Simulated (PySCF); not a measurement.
The scaffold allenyl-X carries different groups X. Isolated molecules, 0 K electronic values unless said otherwise. One relaxed conformer stands for each flexible species; it need not be the lowest. Strings in code marks are SMILES.

Level of theory: PySCF 2.14.0 with ωB97X-D3(BJ)/def2-TZVP // PBE0-D3(BJ)/def2-TZVP. All candidates: neutral, multiplicity 1. Excitations are Tamm–Dancoff values on a coarser integration grid. The basis has no diffuse functions, so Rydberg states are missing or too high.

| Quantity | Result |
|---|---|
| S1 excitation (TDA) | 4.93 eV |
| HOMO | -9.61 eV |
| T1 excitation (TDA) | 4.47 eV |

Task: Which member has these values?
A. `C#CC=C=C`
B. `C=C=CNC`
C. `C=C=CBr`
D. `C=C=CO[SiH3]`

Result: C, `C=C=CBr`. The others give `C=C=CO[SiH3]`: 5.05 eV, -9.23 eV, 4.55 eV; `C=C=CNC`: 4.67 eV, -8.11 eV, 4.32 eV; `C#CC=C=C`: 5.69 eV, -9.31 eV, 3.88 eV
